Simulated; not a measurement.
Compare A (`CC1(O)[SiH2]S1`) with its isomer B (`O/C([SiH3])=C/S`).

Program: an electronic-structure code. Geometries: PBE0-D4/def2-TZVP. ΔE: electronic, gas phase. CCSD(T)/CBS is the MP2 limit (def2-TZVPP, def2-QZVPP) plus CCSD(T) − MP2 in def2-TZVPP, frozen cores. DFT in def2-TZVPP. One conformer a species, not always the lowest.

Problem. Which is lower in electronic energy at CCSD(T)/CBS, and by how much? (Estimate.)

Solution. The program gave: A, by 18.4 kcal/mol.

Problem. Give E(B) − E(A) in kcal/mol with HF/def2-TZVPP, PBE-D4, CCSD/def2-TZVPP, PBE0-D4, CCSD(T)/def2-TZVPP, MP2/def2-TZVPP, BLYP-D4. (Best estimate.)

Solution. The program gave: HF/def2-TZVPP 11.1, PBE-D4 19.3, CCSD/def2-TZVPP 16.2, PBE0-D4 19.9, CCSD(T)/def2-TZVPP 17.0, MP2/def2-TZVPP 20.1, BLYP-D4 14.1. None reverses the order clearly.

Problem. Does the order hold for the free energy at 298.15 K (harmonic terms from PBE0-D4)? (An estimate is asked.)

Solution. Computed: Yes: G(B) − G(A) = +14.2 kcal/mol, for one conformer each.

Largest T1 diagnostic: 0.013.

From BLYP to BHLYP (50 % exact exchange), in def2-TZVPP and without D4, E(B) − E(A) moves by +1.3 kcal/mol. In def2-TZVPP, CCSD(T) changes the Hartree–Fock value by +5.8 kcal/mol (the triples alone add +0.8 kcal/mol) and MP2 changes it by +8.9 kcal/mol.

Wall times of runs on species here (11 atoms): BLYP-D4/def2-TZVPP single point (2 runs), 1.9 to 2.5 s each; PBE0-D4/def2-TZVP vibrational analysis (2 runs), 2.3 to 2.8 min each. They ran on 4 threads of Arm Neoverse V1 or Arm Neoverse V2. The hosts were shared with other jobs. The program was a development build.
